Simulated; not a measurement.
C₂H₁₁AlOSi (`[CH3][AlH-]([CH3])[OH+][SiH3]`) from Hartree–Fock to CCSD(T)

```xyz
16

C     2.008    0.077   -1.062
Al    0.118   -0.257   -0.640
C    -0.565   -2.098   -0.605
O    -0.134    0.421    1.193
Si   -1.245    1.712    1.279
H     2.680   -0.545   -0.460
H     2.226   -0.157   -2.109
H     2.294    1.121   -0.903
H    -0.944    0.912   -1.049
H     0.060   -2.758    0.007
H    -1.587   -2.160   -0.217
H    -0.581   -2.533   -1.610
H     0.251    0.094    2.010
H    -2.594    1.283    0.868
H    -0.739    2.892    0.556
H    -1.247    1.995    2.743
```

Charge 0, multiplicity 1. The structure was optimised at the PBE0-D4/def2-TZVP level. It is one conformer, not always the lowest. Frozen core, restricted reference. CBS rows extrapolate triple and quadruple zeta; past MP2 they add the triple-zeta difference.

| basis | HF (Eh) | MP2 corr. | CCSD corr. | (T) | CCSD(T) total |
| --- | --- | --- | --- | --- | --- |
| def2-SVP | -687.62280 | ? | -0.73924 | -0.01738 | ? |
| def2-TZVPP | -687.99760 | ? | ? | -0.03044 | ? |
| def2-QZVPP | -688.02226 | ? | – | – | – |
| CBS(def2) | -688.02566 | -0.93489 | -1.00034 | as TZ | -689.05644 |

(1) Fill in the withheld values. (Estimate.)

## Answers

(1) The program gave: def2-SVP MP2 corr.: -0.66599; def2-SVP CCSD(T) total: -688.37942; def2-TZVPP MP2 corr.: -0.83295; def2-TZVPP CCSD corr.: -0.89840; def2-TZVPP CCSD(T) total: -688.92644; def2-QZVPP MP2 corr.: -0.89152.

Wall-clock times of runs on this molecule (16 atoms): PBE0-D4/def2-SVP single point, 1.7 s; PBE0-D4/def2-TZVPP single point, 5.5 s; PBE0-D4/def2-QZVPP single point, 19 s; MP2/def2-QZVPP single point, 44 s; PBE0-D4/def2-TZVP vibrational analysis, 5.6 min; CCSD(T)/def2-TZVPP single point, 22 min. They ran on 4 threads of Arm Neoverse V2. The hosts were shared with other jobs. The program was a development build.
